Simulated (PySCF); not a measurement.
## ThO2: from structure and modes to constants

These are results of PBE/[Th Stuttgart RSC 1997 with ECP60, O def2-TZVP], scalar-relativistic core potentials, density fitting, no spin–orbit coupling, PySCF, not measurements.

The singlet minimum has C2v symmetry. Masses (u): Th 232.03805, O 15.99492.

```xyz
3
charge 0 multiplicity 1, angstrom
Th    0.0000    0.0000   -0.1233
O     1.6273    0.0000    0.8616
O    -1.6273    0.0000    0.8616
```

Harmonic wavenumbers (cm⁻¹): 149.0 (a1, ×1), 758.2 (b2, ×1), 808.4 (a1, ×1).

(1) Find the principal moments of inertia and the rotational constants. What kind of rotor is it?

(2) What is the harmonic zero-point energy?

(3) Find the vibrational entropy and heat capacity at 298.15 K.

Results:

(1) About the centre of mass I = 27.273, 84.715, 111.99 u Å². With B = 16.8576/I this gives 0.6181, 0.199, 0.1505 cm⁻¹. The molecule is an asymmetric top with κ = -0.79.

(2) Half the sum of all 3 wavenumbers, 1716/2 = 858 cm⁻¹, which is 10.3 kJ/mol (1 cm⁻¹ = 0.0119627 kJ/mol).

(3) With u = 1.43878 ω/T, each mode gives S = R[u/(eᵘ−1) − ln(1−e⁻ᵘ)] and C = R u² eᵘ/(eᵘ−1)².
| ω (cm⁻¹) | u | S (J/(mol K)) | C (J/(mol K)) |
| --- | --- | --- | --- |
| 149.0 | 0.719 | 11.23 | 7.97 |
| 758.2 | 3.659 | 1.02 | 3.02 |
| 808.4 | 3.901 | 0.84 | 2.67 |
The sums over all modes are S = 13.1 and C = 13.7 J/(mol K); the softest mode gives 86 % of the entropy.

Other isomers or separated fragments may lie lower. Spin–orbit coupling, left out here, can matter for elements this heavy.

The PySCF run behind this (3 atoms in its input) took 43 s on 4 threads of Arm Neoverse V2. The host was shared with other jobs, which can slow a run.
